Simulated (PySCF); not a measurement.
CH12Ge3OSi, singlet, at the geometry of the source list.

Input for PySCF:
```python
from pyscf import gto, scf

mol = gto.Mole()
mol.atom = '''
    C    -1.953700   -0.768100   -1.283800
    O    -0.578100   -0.559600   -1.309200
    Si    0.301000    0.021800   -0.068300
    Ge   -0.574900    2.119900    0.582200
    Ge    2.402200    0.123600   -1.073000
    Ge    0.230500   -1.452400    1.780700
    H    -2.477300    0.120800   -0.913000
    H    -2.196800   -1.617100   -0.636700
    H    -2.286700   -0.982200   -2.299600
    H     0.289800    2.922100    1.505800
    H    -1.891300    2.063400    1.314600
    H    -0.859200    3.072900   -0.544600
    H     2.545500    1.045800   -2.245000
    H     3.439000    0.618300   -0.107600
    H     2.961800   -1.180000   -1.552800
    H    -0.876600   -2.472700    1.771400
    H     1.464600   -2.288700    1.961600
    H     0.060200   -0.788000    3.117300
'''
mol.basis = 'sto-3g'
mol.charge = 0
mol.spin = 0
mol.verbose = 4
mol.max_memory = 1800
mol.build()

mf = scf.RHF(mol)
mf = mf.density_fit(auxbasis='def2-universal-jkfit')
mf.kernel()
```

Question: Give the HOMO-LUMO gap at the level DF-HF/STO-3G in PySCF.

Answer: 16.09 eV

Question: What is the computed HOMO energy (DF-HF/STO-3G)?

Answer: -7.74 eV

Question: Predict the Mulliken (on the basis functions themselves) charges in atom order from DF-HF/STO-3G.

Answer: C1 -0.06, O2 -0.45, Si3 0.55, Ge4 0.29, Ge5 0.32, Ge6 0.29, H7 0.04, H8 0.05, H9 0.07, H10 -0.12, H11 -0.13, H12 -0.12, H13 -0.12, H14 -0.13, H15 -0.12, H16 -0.12, H17 -0.13, H18 -0.13

Question: Predict the nuclear repulsion energy from DF-HF/STO-3G.

Answer: 1263.5161 Eh
